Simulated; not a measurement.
AlCNCl2O⁺, that is AlCl2(NCO) with one electron fewer. Charge 1, multiplicity 2. Geometry PBE-D4/def2-SVP; atoms count from 1.

```
atom   x (Å)   y (Å)   z (Å)
 Al1  -0.124   1.192  -0.144
 Cl2   0.090   1.880  -2.100
 Cl3  -0.531   2.264   1.596
  N4   0.063  -0.586   0.072
  C5   0.191  -1.797   0.218
  O6   0.312  -2.952   0.358
```

**Question.** Estimate the Mulliken populations from the PBE0/def2-TZVP orbitals of the program.

**Answer.** 
```
atom  charge (e)  spin (α − β)
 Al1        0.61         -0.05
 Cl2        0.01          0.18
 Cl3        0.01          0.18
  N4       -0.12          0.51
  C5        0.47         -0.11
  O6        0.01          0.31
```
Mulliken values depend strongly on the basis.

**Question.** Where does the spin sit?

**Answer.** Summed by element: Al -0.05, Cl 0.35, N 0.51, C -0.11, O 0.31, of 1 unpaired in all. Largest on single atoms: N4 0.51, O6 0.31, Cl2 0.18.

**Question.** And the Mayer bond orders between heavy atoms (over 0.3)?

**Answer.** Al1–Cl2 1.31 (2.08 Å); Al1–Cl3 1.31 (2.08 Å); Al1–N4 0.96 (1.80 Å); N4–C5 1.72 (1.23 Å); C5–O6 2.15 (1.17 Å).
